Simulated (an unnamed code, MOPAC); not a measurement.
Complex: AsH3 (SMILES [AsH3]) (first 4 atoms) with H4OSi (SMILES O[SiH3]); geometry from B3LYP-D3(BJ)/def2-TZVP, rigid monomers moved along the line of their centres of mass till As1···H7 is 4.65 Å.
(charge 0, multiplicity 1):
| atom | x (Å) | y (Å) | z (Å) |
|---|---|---|---|
| As | -0.3709 | -0.1267 | -0.2445 |
| H | -1.8275 | -0.1872 | -0.6745 |
| H | 0.1498 | -0.5095 | -1.6204 |
| H | -0.2570 | 1.3649 | -0.5151 |
| O | 1.2861 | -1.5275 | 4.9268 |
| Si | 1.1632 | -0.2688 | 5.9834 |
| H | 1.0272 | -1.3594 | 4.0113 |
| H | 2.0482 | 0.8626 | 5.6048 |
| H | 1.5683 | -0.7923 | 7.3037 |
| H | -0.2250 | 0.2551 | 6.0597 |

Monomers are frozen at their geometry in the pair; levels with a basis set take the counterpoise correction.

Frozen-core correlation. Filled d and f shells under p-block atoms count as core. CBS: X⁻³ extrapolation of the correlation energy, Hartree–Fock from the larger set. The state reached by AM1 isn't checked.

The values were computed with the unnamed code with Gaussian orbitals; MOPAC for AM1 (differences of heats of formation).

What interaction energy does AM1 give?

-7 meV

Estimate the interaction energy that B3LYP/def2-TZVPPD returns for this input.

-15 meV

What is the computed interaction energy (MP2/CBS(def2-SVPD, def2-TZVPPD) + ΔCCSD(T)/def2-SVPD)?

-22 meV
